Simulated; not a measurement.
System: TeCl (charge +1, singlet). SMILES: Cl[Te+]
Coordinates optimised at B3LYP-D3(BJ)/def2-TZVP:
```xyz
2

Te     0.0000     0.0000    -0.5524
Cl     0.0000     0.0000     1.6897
```
Charge +1, spin multiplicity 1. This closed-shell (spin-restricted) singlet is an excited state: with two π* electrons, as in O2 and SO, TeCl+ has a triplet ground state.

Wanted: vertical ionisation energy (to the doublet state of charge +2; each state is the SCF solution reached for its spin; the UHF <S^2> is 1.49 for the doublet (pure: 0.75); for the doublet T1 is 0.107; for the singlet the Hartree-Fock reference is unstable and T1 is 0.024), in eV. Correlated levels leave the core frozen; radicals and triplets are spin-unrestricted; no spin-orbit term is included. Frozen are the shells of the preceding noble gas and the d and f shells that filled before the atom's block. Elements after Kr use the def2 effective core potentials (scalar-relativistic). CBS(X,Y): correlation extrapolated as X^-3; Hartree-Fock from the larger set.

CCSD(T)/CBS(def2-TZVPPD,def2-QZVPPD) gives 15.98 eV.

Another calculation gave 15.90 eV. Which level was it?
A. PBE/def2-TZVPD
B. SVWN5/def2-TZVPD
C. wB97X-V/def2-TZVPD

C, wB97X-V/def2-TZVPD. The others give 15.54 (PBE), 15.78 (SVWN5) eV.
